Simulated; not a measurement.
Nudged elastic band run: BF$_{2}$H$_{3}$S

input.yaml

```yaml
crystal:
  periodic: [false, false, false]
  atoms:
    - { symbol: B, position_ang: [0.030681, 0.254597, -0.042217] }
    - { symbol: F, position_ang: [-0.138853, 0.633022, 1.22855] }
    - { symbol: H, position_ang: [1.11651, 0.329743, -0.572706] }
    - { symbol: F, position_ang: [-1.07288, 0.039878, -0.763402] }
    - { symbol: S, position_ang: [0.368357, -2.481335, 0.629455] }
    - { symbol: H, position_ang: [-0.922166, -2.662112, 0.233122] }
    - { symbol: H, position_ang: [-0.021751, -2.143292, 1.889399] }
basis:
  gaussian: { orbitals: def2-SVP }
hamiltonian:
  xc: pbe
  dispersion: d4
neb:
  order_check: false
  images: 9
  f_tol: 0.05
  max_iterations: 60
  final_atoms:
    - { symbol: B, position_ang: [0.12271576, -0.49951927, -0.36533611] }
    - { symbol: F, position_ang: [-0.21123468, 0.04824145, 2.06928129] }
    - { symbol: H, position_ang: [1.10870085, 0.19507194, -0.47110657] }
    - { symbol: F, position_ang: [-1.07239973, -0.0767716, -0.76093522] }
    - { symbol: S, position_ang: [0.35497129, -2.24501687, 0.15235195] }
    - { symbol: H, position_ang: [-0.96193912, -2.5912329, 0.05630128] }
    - { symbol: H, position_ang: [0.01908364, -0.86027176, 1.92164438] }
  initial_path:
    images:
      - { positions_ang: [[0.030681, 0.254597, -0.042217], [-0.138853, 0.633022, 1.22855], [1.11651, 0.329743, -0.572706], [-1.07288, 0.039878, -0.763402], [0.368357, -2.481335, 0.629455], [-0.922166, -2.662112, 0.233122], [-0.021751, -2.143292, 1.889399]] }
      - { positions_ang: [[0.0273918, 0.20337537, -0.03371845], [-0.11103934, 0.50634781, 1.3168833], [1.10312955, 0.26074847, -0.57537351], [-1.08294173, 0.03445994, -0.74458293], [0.30930739, -2.40073566, 0.64213198], [-0.87525243, -2.70558663, 0.15307375], [-0.01069723, -1.9281083, 1.84378686]] }
      - { positions_ang: [[0.02410259, 0.15215374, -0.0252199], [-0.08322569, 0.37967362, 1.4052166], [1.0897491, 0.19175394, -0.57804101], [-1.09300347, 0.02904188, -0.72576386], [0.25025778, -2.32013633, 0.65480895], [-0.82833885, -2.74906126, 0.0730255], [0.00035654, -1.7129246, 1.79817473]] }
      - { positions_ang: [[0.02081339, 0.10093211, -0.01672135], [-0.05541203, 0.25299943, 1.4935499], [1.07636864, 0.12275941, -0.58070852], [-1.1030652, 0.02362382, -0.7069448], [0.19120817, -2.23953699, 0.66748593], [-0.78142528, -2.79253589, -0.00702275], [0.01141032, -1.4977409, 1.75256259]] }
      - { positions_ang: [[0.01752418, 0.04971048, -0.0082228], [-0.02759837, 0.12632523, 1.5818832], [1.06298819, 0.05376489, -0.58337602], [-1.11312694, 0.01820576, -0.68812573], [0.13215856, -2.15893765, 0.6801629], [-0.73451171, -2.83601052, -0.087071], [0.02246409, -1.2825572, 1.70695046]] }
      - { positions_ang: [[0.01423498, -0.00151115, 0.00027575], [0.00021528, -0.00034896, 1.67021649], [1.04960774, -0.01522964, -0.58604353], [-1.12318867, 0.01278771, -0.66930666], [0.07310895, -2.07833831, 0.69283988], [-0.68759814, -2.87948515, -0.16711925], [0.03351786, -1.0673735, 1.66133832]] }
      - { positions_ang: [[0.03593113, -0.10111277, -0.07284662], [-0.04207471, 0.00936912, 1.75002945], [1.06142636, 0.02683068, -0.56305613], [-1.11303088, -0.00512416, -0.68763237], [0.12948141, -2.11167402, 0.58474229], [-0.74246633, -2.8218347, -0.12243515], [0.03063102, -1.02595315, 1.71339953]] }
      - { positions_ang: [[0.05762729, -0.20071439, -0.145969], [-0.0843647, 0.01908721, 1.82984241], [1.07324498, 0.06889099, -0.54006874], [-1.10287309, -0.02303602, -0.70595809], [0.18585388, -2.14500974, 0.47664471], [-0.79733453, -2.76418425, -0.07775104], [0.02774417, -0.98453281, 1.76546074]] }
      - { positions_ang: [[0.07932345, -0.30031602, -0.21909137], [-0.1266547, 0.02880529, 1.90965537], [1.08506361, 0.11095131, -0.51708135], [-1.09271531, -0.04094788, -0.7242838], [0.24222635, -2.17834545, 0.36854712], [-0.85220273, -2.7065338, -0.03306693], [0.02485733, -0.94311246, 1.81752196]] }
      - { positions_ang: [[0.1010196, -0.39991764, -0.29221374], [-0.16894469, 0.03852337, 1.98946833], [1.09688223, 0.15301163, -0.49409396], [-1.08255752, -0.05885974, -0.74260951], [0.29859882, -2.21168116, 0.26044954], [-0.90707092, -2.64888335, 0.01161718], [0.02197048, -0.90169211, 1.86958317]] }
      - { positions_ang: [[0.12271576, -0.49951927, -0.36533611], [-0.21123468, 0.04824145, 2.06928129], [1.10870085, 0.19507194, -0.47110657], [-1.07239973, -0.0767716, -0.76093522], [0.35497129, -2.24501687, 0.15235195], [-0.96193912, -2.5912329, 0.05630128], [0.01908364, -0.86027176, 1.92164438]] }
```

Launched with:

```bash
$ dft run input.yaml --threads 2 --pin off --max-ram 3072MiB --backend cpu --events-out ev --progress --plain --runs-dir out
```

Output, in part (warnings, iteration lines, the closing report on the highest movable image, with atoms numbered from 0):

```
NEB end point (image 0): max|allowed force component| = 2.103e-2 eV/Å (the criterion of neb.relax_end_points is 1.000e-2)
NEB end point (image 10): max|allowed force component| = 1.681e-2 eV/Å (the criterion of neb.relax_end_points is 1.000e-2)
NEB iter   1: max|band force component| = 5.376e0 eV/Å  barrier→ = 3.2943 eV  barrier← = 2.4248 eV  Δτ_max = 0.2000 Å  (268 SCF iters)
NEB iter   2: max|band force component| = 3.171e0 eV/Å  barrier→ = 1.6839 eV  barrier← = 0.8144 eV  Δτ_max = 0.2000 Å  (275 SCF iters)
NEB iter   3: max|band force component| = 1.316e0 eV/Å  barrier→ = 1.2020 eV  barrier← = 0.3325 eV  Δτ_max = 0.2000 Å  (268 SCF iters)
NEB iter   4: max|band force component| = 9.192e-1 eV/Å  barrier→ = 1.1279 eV  barrier← = 0.2584 eV  Δτ_max = 0.1963 Å  (242 SCF iters)
NEB iter   5: max|band force component| = 6.304e-1 eV/Å  barrier→ = 1.0183 eV  barrier← = 0.1488 eV  Δτ_max = 0.1929 Å  (245 SCF iters)
NEB iter   6: max|band force component| = 3.928e-1 eV/Å  barrier→ = 1.0006 eV  barrier← = 0.1311 eV  CI = image 7  Δτ_max = 0.0789 Å  (235 SCF iters)
NEB iter   7: max|band force component| = 1.756e-1 eV/Å  barrier→ = 1.0092 eV  barrier← = 0.1397 eV  CI = image 7  Δτ_max = 0.0667 Å  (229 SCF iters)
NEB iter   8: max|band force component| = 2.379e-1 eV/Å  barrier→ = 1.0126 eV  barrier← = 0.1431 eV  CI = image 7  Δτ_max = 0.0334 Å  (228 SCF iters)
NEB iter   9: max|band force component| = 2.155e-1 eV/Å  barrier→ = 1.0127 eV  barrier← = 0.1432 eV  CI = image 7  Δτ_max = 0.0335 Å  (233 SCF iters)
NEB iter  10: max|band force component| = 4.326e-1 eV/Å  barrier→ = 1.0127 eV  barrier← = 0.1431 eV  CI = image 7  Δτ_max = 0.0169 Å  (224 SCF iters)
NEB iter  11: max|band force component| = 9.679e-2 eV/Å  barrier→ = 1.0126 eV  barrier← = 0.1431 eV  CI = image 7  Δτ_max = 0.0245 Å  (202 SCF iters)
NEB iter  12: max|band force component| = 7.745e-2 eV/Å  barrier→ = 1.0126 eV  barrier← = 0.1431 eV  CI = image 7  Δτ_max = 0.0061 Å  (192 SCF iters)
NEB iter  13: max|band force component| = 2.173e-2 eV/Å  barrier→ = 1.0126 eV  barrier← = 0.1431 eV  CI = image 7  Δτ_max = 0.0000 Å  (406 SCF iters)
Total energy: -16977.11823247 eV, -623.8975875393 hartree
Atom 0 at     0.076920    -0.312658    -0.053906 Å, force    -0.000776     0.000473     0.000609 eV/Å
Atom 1 at    -0.163861    -0.000163     1.564234 Å, force    -0.000046    -0.001487    -0.000306 eV/Å
Atom 2 at     1.102037     0.248526    -0.379034 Å, force     0.000191    -0.000479    -0.000689 eV/Å
Atom 3 at    -1.085713    -0.043067    -0.671855 Å, force     0.000241     0.000925     0.000100 eV/Å
Atom 4 at     0.363053    -2.240983     0.351799 Å, force     0.000534    -0.000480     0.000211 eV/Å
Atom 5 at    -0.948909    -2.579714     0.189666 Å, force     0.000151    -0.000442    -0.000179 eV/Å
Atom 6 at     0.016371    -1.101440     1.601297 Å, force    -0.000295     0.001491     0.000254 eV/Å
Dipole moment:    -0.055390    -0.293390     0.177231 e Å
```

It converged. A vibrational analysis at the climbing image gives one clearly imaginary mode, 521i cm⁻¹: a first-order saddle point. The orbitals stay closed-shell, which can raise the energy where a bond breaks towards radicals; this wasn't checked here.

Final band (atoms are numbered from 1 in the order of the input):

| image | path coordinate (Å) | energy (eV) | B1–F2 (Å) | S5–H7 (Å) | B1–S5 (Å) |
| --- | --- | --- | --- | --- | --- |
| 0 | 0.00 | 0.00 | 1.34 | 1.36 | 2.84 |
| 1 | 0.23 | 0.01 | 1.34 | 1.36 | 2.80 |
| 2 | 0.46 | 0.03 | 1.34 | 1.36 | 2.72 |
| 3 | 0.69 | 0.10 | 1.35 | 1.36 | 2.57 |
| 4 | 0.92 | 0.24 | 1.38 | 1.37 | 2.39 |
| 5 | 1.15 | 0.51 | 1.43 | 1.41 | 2.21 |
| 6 | 1.38 | 0.86 | 1.53 | 1.53 | 2.08 |
| 7 | 1.62 | 1.01 | 1.67 | 1.73 | 1.99 |
| 8 | 1.89 | 0.94 | 1.91 | 1.98 | 1.91 |
| 9 | 2.17 | 0.89 | 2.21 | 2.16 | 1.86 |
| 10 | 2.44 | 0.87 | 2.52 | 2.27 | 1.84 |

The run took 120 s on 2 threads of Arm Neoverse V1 (shared host), peak memory 0.16 GiB.
